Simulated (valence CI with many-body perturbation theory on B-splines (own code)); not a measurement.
**Which ion has this spectrum?**

A relativistic CI+MBPT calculation for an atom or ion with 33 electrons gives these levels (eV):

```csv
J,Parity,E,g
3/2,odd,0.00,1.33
3/2,even,243.06,0.78
5/2,even,341.70,1.19
3/2,odd,429.43,1.46
5/2,odd,437.13,1.19
1/2,odd,447.54,0.65
5/2,even,597.71,1.46
5/2,odd,606.12,0.85
1/2,even,620.71,2.02
3/2,even,622.58,1.18
7/2,odd,636.56,1.14
5/2,even,670.68,0.96
3/2,even,672.09,0.89
1/2,even,672.11,0.19
```

The energies are calculated, and their last digits are not significant.

Q: Which is it?
A. Cm63+
B. Fm67+
C. Bk64+
D. Cf65+

A: D. Cf65+, ground level (4s^2 4p1/2^2 4p3/2) J=3/2.

Timing: the run behind this took 3.5 min of wall time on one thread of Arm Neoverse V2. The host was shared, so the time is rough.
